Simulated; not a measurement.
`C[SiH2][O][GaH2]`. Charge 0, multiplicity 1.

Z-matrix (Å, degrees):
```
C
Si 1 1.867
H 1 1.094 2 109.9
H 1 1.093 2 111.5 3 -119.5
H 1 1.093 2 111.5 3 119.5
O 2 1.632 1 112.8 3 179.9
H 2 1.491 1 109.1 3 58.9
H 2 1.490 1 109.2 3 -59.1
Ga 6 1.780 2 141.7 1 -0.2
H 9 1.562 6 116.6 2 0.2
H 9 1.556 6 114.1 2 -179.9
```

Question: What are the harmonic wavenumbers in cm⁻¹ at PBE0-D4/def2-TZVP (finite differences of forces, unscaled)? (Best estimate.)

Answer: The calculation gave: 34, 73, 119, 179, 259, 479, 498, 541, 624, 680, 726, 739, 758, 875, 939, 972, 1037, 1275, 1446, 1447, 1998, 2024, 2192, 2199, 3044, 3126, 3131.

Question: Is this a minimum?

Answer: Yes, all 27 modes are real.

Question: Give the ideal-gas thermochemistry at 298.15 K and 1 bar (rigid rotor, harmonic oscillator; point group Cs, symmetry number 1).

Answer: Zero-point energy 187.9 kJ/mol; H(298) − E = 210.5 kJ/mol; entropy 370.6 J/(mol·K), of which translation 169.8, rotation 114.0, vibration 86.8; G(298) − E = 100.0 kJ/mol. Modes under 100 cm⁻¹ are hindered rotations or soft bends, so the harmonic entropy is rough.

Wall times of runs on this molecule (11 atoms): PBE0-D4/def2-TZVP relaxation, 1.8 min; PBE0-D4/def2-TZVP vibrational analysis, 2.6 min. They ran on 4 threads of Arm Neoverse V1. The hosts were shared, so the times are rough. The program was a development build.
